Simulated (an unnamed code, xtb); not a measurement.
Relative energy of two isomers of CH4FGeO

We compare I, `C[O][GeH][F]`, a doublet, with II, `O[CH2][GeH][F]`, a doublet. Both are isolated molecules in the gas phase, relaxed with B3LYP-D3(BJ)/def2-SVP; the shapes shown needn't be the lowest conformers.

I (Å):

```yaml
atoms:
  - { symbol: C, position_ang: [0.7732, -1.3720, 0.8428] }
  - { symbol: F, position_ang: [-1.5203, 1.1132, 3.1537] }
  - { symbol: Ge, position_ang: [-1.0751, 0.6328, 1.5315] }
  - { symbol: O, position_ang: [0.2414, -0.5362, 1.8465] }
  - { symbol: H, position_ang: [1.2576, -2.2311, 1.3348] }
  - { symbol: H, position_ang: [-0.0002, -1.7677, 0.1558] }
  - { symbol: H, position_ang: [1.5395, -0.8527, 0.2388] }
  - { symbol: H, position_ang: [-2.3109, -0.1726, 0.9559] }
```

II (Å):

```tsv
atom	x (Å)	y (Å)	z (Å)
C	1.3211	-0.7718	-0.7386
F	0.2900	1.2713	0.8981
Ge	1.7263	0.2165	0.9835
O	-0.0253	-1.1403	-0.6256
H	1.4045	-0.6962	2.2226
H	1.9379	-1.6792	-0.8160
H	1.5344	-0.1106	-1.5979
H	-0.5408	-0.3282	-0.4935
```

**Question.** Estimate which is lower in electronic energy at CCSD(T)/def2-SVP + ΔMP2/def2-TZVPP, and by roughly how much.

**Answer.** The CCSD(T)/def2-SVP + ΔMP2/def2-TZVPP calculation puts structure I lower, by 55.3 kJ/mol.

The same difference at several levels:

```json
{"level": "GFN2-xTB", "geometry": "GFN2-xTB", "E(II) − E(I) (kJ/mol)": "+66.7", "departure from the last row (kJ/mol)": "+11.4", "job, with rough time for the two": "optimisation"}
{"level": "HF/STO-3G", "geometry": "GFN2-xTB", "E(II) − E(I) (kJ/mol)": "+113.8", "departure from the last row (kJ/mol)": "+58.5", "job, with rough time for the two": "single point, 0.56 s"}
{"level": "r2SCAN-D4/def2-SVP", "geometry": "GFN2-xTB", "E(II) − E(I) (kJ/mol)": "+48.8", "departure from the last row (kJ/mol)": "−6.6", "job, with rough time for the two": "single point, 7.2 s"}
{"level": "B3LYP-D3(BJ)/def2-SVP", "geometry": "B3LYP-D3(BJ)/def2-SVP", "E(II) − E(I) (kJ/mol)": "+52.3", "departure from the last row (kJ/mol)": "−3.0", "job, with rough time for the two": "optimisation, 1.9 min"}
{"level": "HF/def2-SVP", "geometry": "B3LYP-D3(BJ)/def2-SVP", "E(II) − E(I) (kJ/mol)": "+66.0", "departure from the last row (kJ/mol)": "+10.7", "job, with rough time for the two": "part of the CCSD(T) run"}
{"level": "MP2/def2-SVP", "geometry": "B3LYP-D3(BJ)/def2-SVP", "E(II) − E(I) (kJ/mol)": "+63.0", "departure from the last row (kJ/mol)": "+7.7", "job, with rough time for the two": "part of the CCSD(T) run"}
{"level": "CCSD(T)/def2-SVP", "geometry": "B3LYP-D3(BJ)/def2-SVP", "E(II) − E(I) (kJ/mol)": "+59.5", "departure from the last row (kJ/mol)": "+4.2", "job, with rough time for the two": "single point"}
{"level": "CCSD(T)/def2-SVP + ΔMP2/def2-TZVPP", "geometry": "B3LYP-D3(BJ)/def2-SVP", "E(II) − E(I) (kJ/mol)": "+55.3", "departure from the last row (kJ/mol)": "", "job, with rough time for the two": "single point, 81 s"}
```

As drawn, II has 1 C–Ge, 1 O–H in place of 1 Ge–O, 1 C–H.

The levels shown agree on the order. The largest departure from CCSD(T)/def2-SVP + ΔMP2/def2-TZVPP is that of HF/STO-3G, 58.5 kJ/mol. The last row adds to CCSD(T) the change of the MP2 difference between the two basis sets, here −4.2 kJ/mol.

With harmonic frequencies from B3LYP-D3(BJ)/def2-SVP (ideal gas, rigid rotor, one conformer each, 298.15 K, 1 atm): the zero-point term adds +2.3 kJ/mol; ΔH is +56.6 and ΔG +60.2 kJ/mol.

Open shells are spin-unrestricted. The correlated steps freeze 12 core orbitals; the filled d shell of Ge is correlated, in a basis made for valence electrons. Run with the unnamed code, xtb 6.7.1; the last row on 2 threads of Arm Neoverse V1 on a shared host.
